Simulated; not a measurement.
Charge is removed step by step from the 6d up level of Db, starting from [Rn] 5f14 6d(up 3, down 0) 7s2. All-electron calculation, scalar-relativistic Kohn-Sham, PBE, spin-polarised, spherical densities, finite nucleus; Fermi nuclear charge, rms radius 5.96 fm (estimated from 0.836 A^(1/3) + 0.57 fm). Program: a radial shooting solver on a logarithmic mesh with Libxc functionals. At the starting occupation the eigenvalue is -3.458 eV. Estimate the energy to remove one whole electron from this level, the eigenvalue at the end, and how far E(n) bends from a straight line.

Answer. Delta-SCF 7.173 eV; final eigenvalue -11.150 eV; the deviation from the straight line is -0.963 eV at 0.5 electron removed, the largest on the grid computed. Slater's transition state (half an electron removed) gives 7.107 eV. Integrating minus the eigenvalue over the occupation (Janak's theorem) gives 7.173 eV. In this scalar-relativistic scheme the density is built from large components alone, so the theorem holds only approximately. The mean slope of the eigenvalue, de/dn, is 7.69 eV per electron. Ionisation energy of Db in the NIST Atomic Spectra Database: 6.8 eV (theoretical).

Beside tabulated values, note that scalar-relativistic runs lack spin-orbit coupling.

Cost: 9 timed runs behind this needed 0.48 to 0.51 s of wall time each (median 0.49 s), on one thread (processor not recorded).
